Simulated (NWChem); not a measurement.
|  | SMILES | formula | geometry optimised at |
|---|---|---|---|
| A | [F][In]([I])[I] | InI2F | PBE0/def2-SVP |
| B | [I][InH][I] | InHI2 | PBE0/def2-SVP |
| C | [In]([I])([I])[I] | InI3 | PBE0/def2-SVP |
| D | [Cl][In]([I])[I] | InI2Cl | PBE0/def2-SVP |

Task: Rank by static isotropic polarisability, lowest first, as NWChem gives it at CAM-B3LYP/def2-SVPD; def2 core potentials past Kr.

Result: A (108.4 bohr³), B (112.3 bohr³), D (125.4 bohr³), C (151.4 bohr³)
